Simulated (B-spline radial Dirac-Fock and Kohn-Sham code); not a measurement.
## Electron momentum distribution of Pa⁶⁺: Compton profiles

System: Pa⁶⁺, configuration [Xe] 4f14 5d10 6s2 6p5.

The computed values come from a radial atomic solver: the impulse approximation on Dirac-Fock densities. pz is in atomic units of momentum; subshell profiles are per electron, for a selection of subshells; open shells are spread over both j values by their weights.

```csv
pz,J total,J 3d3/2,J 4f7/2,J 5p3/2,J 6p3/2
0,8.646,0.0247,0.0489,0.176,0.383
0.2,8.578,0.0247,0.0489,0.176,0.382
0.3,8.492,0.0247,0.0489,0.176,0.380
0.4,8.367,0.0247,0.0489,0.176,0.375
0.5,8.205,0.0247,0.0489,0.176,0.364
0.6,8.006,0.0247,0.0489,0.175,0.347
0.8,7.520,0.0247,0.0489,0.173,0.296
1,6.975,0.0247,0.0489,0.169,0.229
1.2,6.446,0.0247,0.0489,0.163,0.160
1.4,5.986,0.0247,0.0489,0.154,0.102
1.6,5.611,0.0247,0.0489,0.143,0.0627
1.8,5.304,0.0247,0.0489,0.130,0.0404
2,5.039,0.0247,0.0489,0.116,0.0304
2.5,4.428,0.0247,0.0488,0.0795,0.0269
3,3.827,0.0247,0.0487,0.0487,0.0234
4,2.901,0.0247,0.0479,0.0177,0.00859
5,2.404,0.0246,0.0458,0.0127,0.00302
7,1.784,0.0243,0.0375,0.00974,0.00233
10,1.070,0.0229,0.0216,0.00208,0.000518
15,0.5276,0.0173,0.00617,0.00119,0.000248
20,0.3021,0.0107,0.00159,0.000468,0.000101
30,0.1215,0.00301,0.000121,8.64e-05,1.77e-05
40,0.05828,0.000773,1.27e-05,7.48e-05,1.54e-05
60,0.01912,6.58e-05,< 1e-6,2.19e-05,4.53e-06
100,0.004483,1.68e-06,< 1e-6,1.54e-06,< 1e-6
```

J(0) = 8.646. The 6p3/2 subshell gives the largest part, 15 %.

Mean momentum ⟨p⟩ by subshell (a.u.): 1s1/2 109, 2s1/2 38.8, 2p1/2 50.3, 2p3/2 40.8, 3s1/2 19.2, 3p1/2 22.9, 3p3/2 20.0, 3d3/2 24.1, 3d5/2 23.2, 4s1/2 10.3, 4p1/2 11.6, 4p3/2 10.4, 4d3/2 11.7, 4d5/2 11.3, 4f5/2 12.3, 4f7/2 12.1, 5s1/2 5.07, 5p1/2 5.44, 5p3/2 4.91, 5d3/2 4.99, 5d5/2 4.83, 6s1/2 2.35, 6p1/2 2.46, 6p3/2 2.23.
